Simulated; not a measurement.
CH$_{4}$BFO, singlet: a trajectory.

in.yaml

```yaml
crystal:
  periodic: [false, false, false]
  atoms:
    - {symbol: B, position_ang: [-0.562920, -1.227629, -0.037912]}
    - {symbol: F, position_ang: [-0.091295, -1.383523, -1.275205]}
    - {symbol: O, position_ang: [-0.338122, -0.104689, 0.654802]}
    - {symbol: C, position_ang: [0.404911, 0.987432, 0.138847]}
    - {symbol: H, position_ang: [0.741169, 0.805659, -0.883093]}
    - {symbol: H, position_ang: [-1.197295, -2.107178, 0.459116]}
    - {symbol: H, position_ang: [-0.226874, 1.876555, 0.161334]}
    - {symbol: H, position_ang: [1.270425, 1.153473, 0.782110]}
basis:
  gaussian: {orbitals: def2-SVP}
hamiltonian: {xc: pbe0, dispersion: d4}
md: {n_steps: 30, timestep: -0.5, temperature: 100, ensemble: nvt_langevin, seed: 980, friction: 0.01, initial_velocities: maxwell_boltzmann}
```

Launched with

```bash
dft run in.yaml --threads 2 --pin off --events-out ev --progress --plain --max-ram 4352MiB
```

The run's output:

```
Error: invalid value for `md.timestep`: must be finite and > 0; got -0.5 fs
```

Hardware: 2 CPU threads, shared host. Wall time about 0.05 s.


The program refused the input. A timestep must be positive.